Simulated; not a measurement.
The numbers below are computed, except where a source is named.
Species: N3+. Configuration: [He] 2s1 3s1 (not the ground configuration). Code: a radial shooting solver on a logarithmic mesh with Libxc functionals. Model: scalar-relativistic Kohn-Sham, exchange-only LDA, spin-polarised, spherical densities, finite nucleus; open shells are filled with parallel spins first; Fermi nuclear charge, rms radius 2.5582 fm.

Unscreened Slater integrals over Kohn-Sham orbitals (eV). They are taken over the spin-up orbitals. Empty in this configuration: 2p.

F0(3s,3s): 9.0228
F0(3s,2s): 11.571
G0(3s,2s): 0.92947
F0(3s,1s): 13.356
G0(3s,1s): 0.59418
F0(3s,2p): 11.727
G1(3s,2p): 1.1821
F0(2s,2s): 23.044
F0(2s,1s): 32.292
G0(2s,1s): 2.9116
F0(2s,2p): 23.952
G1(2s,2p): 14.310
F0(1s,1s): 111.51
F0(1s,2p): 34.689
G1(1s,2p): 5.0671
F0(2p,2p): 25.322
F2(2p,2p): 12.045

The calculation behind this needed 0.09 s (wall time) on one thread of Arm Neoverse N1. The host was shared, so the time is rough.
